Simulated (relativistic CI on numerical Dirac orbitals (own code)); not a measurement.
# Energy levels of Rg82+

Method of calculation: Dirac-Coulomb-Breit CI, orbitals from a KLI potential per configuration, model QED (radiative potential, 1s self-energy scaled to tabulated hydrogen-like ionisation energies up to Z = 110 and extrapolated), unscaled Slater integrals (own radial code, finite nucleus).

Configurations in the expansion (outside the closed core [Ar]): 3d¹⁰4s, 3d¹⁰4p, 3d¹⁰4d, 3d¹⁰4f, 3d¹⁰5s, 3d¹⁰5p, 3d¹⁰5d, 3d⁹4s², 3d¹⁰5f, 3d¹⁰5g, 3d⁹4p², 3d⁸4s4p², 3d⁹4p4d, 3d¹⁰6s, 3d⁹4s4p, 3d⁸4s4d², 3d¹⁰6p, 3d⁹4p4f, 3d¹⁰6d, 3d⁹4d², 3d¹⁰6f, 3d⁸4s4f², 3d⁹4s4d, 3d⁹4d4f, 3d¹⁰7s, 3d⁹4f², 3d⁹4s4f, 3d¹⁰8s, 3d⁸4s²4p, 3d⁸4s²4d, 3d⁹4s5s, 3d⁸4s²4f, 3d⁹4s5p, 3d⁸4s4p4d, 3d⁹4s5d, 3d⁸4s4p4f. Levels of other configurations are missing.

```tsv
No.	Configuration	Term	J	E (eV)	%	Next component (%)	Lifetime (s)	jj configuration (%)
41	3d⁹4p²	⁴D	7/2	5197.00	49	35 ⁴F	4.32e-14	3d5/2^5 4p1/2 4p3/2 (99)
42	3d⁹4p²	²G	9/2	5199.32	63	32 ⁴F	7.39e-14	3d5/2^5 4p1/2 4p3/2 (95)
43	3d⁹4p²	²P	3/2	5201.67	43	21 ⁴P	4.29e-14	3d5/2^5 4p1/2 4p3/2 (98)
44	3d⁹4p²	²F	5/2	5202.67	41	32 ²D	5.18e-14	3d5/2^5 4p1/2 4p3/2 (98)
45	3d⁹4p²	²P	1/2	5204.50	49	39 ²S	1.10e-14	3d5/2^5 4p1/2 4p3/2 (94)
46	3d⁹4p²	²D	3/2	5204.78	55	28 ²P	9.92e-15	3d5/2^5 4p1/2 4p3/2 (97)
47	3d⁹4p²	⁴P	5/2	5206.63	45	31 ²D	5.18e-14	3d5/2^5 4p1/2 4p3/2 (97)
48	3d⁹4p²	²F	7/2	5208.18	68	18 ⁴F	6.65e-14	3d5/2^5 4p1/2 4p3/2 (96)
49	3d¹⁰6d	²D	5/2	5209.52	100		1.49e-14	6d5/2 (100)
50	3d⁹4s4d	⁴P	3/2	5266.93	45	30 ⁴S	3.41e-14	3d5/2^5 4s 4d3/2 (99)
51	3d⁹4s4d	²G	7/2	5272.76	48	33 ⁴G	3.59e-14	3d5/2^5 4s 4d3/2 (100)
52	3d⁹4s4d	⁴D	5/2	5275.86	39	26 ⁴F	3.44e-14	3d5/2^5 4s 4d3/2 (99)
53	3d¹⁰6f	²F°	5/2	5279.76	100		9.37e-15	6f5/2 (100)
54	3d⁹4s4d	²G	9/2	5279.77	45	40 ⁴G	2.65e-14	3d5/2^5 4s 4d3/2 (95)
55	3d⁹4s4d	²P	1/2	5280.54	34	29 ²S	2.31e-14	3d5/2^5 4s 4d3/2 (94)
56	3d⁹4s4d	²D	3/2	5285.86	40	24 ²P	2.56e-14	3d5/2^5 4s 4d3/2 (96)
57	3d⁹4s4d	²F	7/2	5287.26	31	29 ⁴F	2.65e-14	3d5/2^5 4s 4d3/2 (95)
58	3d⁹4s4d	²F	5/2	5288.57	43	23 ²D	2.71e-14	3d5/2^5 4s 4d3/2 (96)
59	3d¹⁰6f	²F°	7/2	5297.37	100		9.51e-15	6f7/2 (100)
60	3d⁹4s4p	⁴P°	1/2	5433.82	83	12 ⁴D°	3.12e-13	3d3/2^3 3d5/2^6 4s 4p3/2 (100)
61	3d⁹4s4d	⁴G	11/2	5435.89	100		5.04e-13	3d5/2^5 4s 4d5/2 (100)
62	3d⁹4s4d	²P	3/2	5439.39	54	24 ⁴S	4.00e-13	3d5/2^5 4s 4d5/2 (99)
63	3d⁹4s4p	⁴D°	3/2	5439.80	41	40 ⁴P°	1.26e-13	3d3/2^3 3d5/2^6 4s 4p3/2 (100)
64	3d⁹4s4p	²F°	7/2	5439.87	54	39 ⁴F°	9.18e-12	3d3/2^3 3d5/2^6 4s 4p3/2 (100)
65	3d⁹4s4p	⁴D°	5/2	5443.26	40	25 ⁴F°	2.61e-12	3d3/2^3 3d5/2^6 4s 4p3/2 (100)
66	3d⁹4s4d	²P	1/2	5444.36	55	29 ²S	3.05e-13	3d5/2^5 4s 4d5/2 (99)
67	3d⁹4s4d	⁴D	7/2	5446.13	57	37 ²F	4.77e-13	3d5/2^5 4s 4d5/2 (100)
68	3d⁹4s4d	⁴F	9/2	5447.11	67	29 ²G	4.74e-13	3d5/2^5 4s 4d5/2 (100)
69	3d⁹4s4d	²D	5/2	5448.92	47	34 ⁴P	3.87e-13	3d5/2^5 4s 4d5/2 (100)
70	3d⁹4s4d	²G	9/2	5454.66	68	19 ⁴G	3.65e-13	3d5/2^5 4s 4d5/2 (99)
```

Energies count from the lowest computed level; ° marks odd parity; lifetimes are radiative, by E1, M1, E2, M2 decay to levels of this space only. Filled j subshells are mostly left out of the jj labels.

The mean weight of the leading LS term, summed over parents, in these 30 levels is 57 %, and that of the leading jj configuration (from the same eigenvectors) 98 %, so jj coupling describes them better and the LS labels are nominal.

At this charge energies of transitions that change n are usually good to better than 1 %, and those within a shell (Δn = 0) to a few per cent.

LS names give the leading component of a level, which can be under half, so a name can repeat, a term be missing and a line seem to break the LS rules.

Run time: the calculation behind this needed 5.8 s of wall time on one thread (processor not recorded).
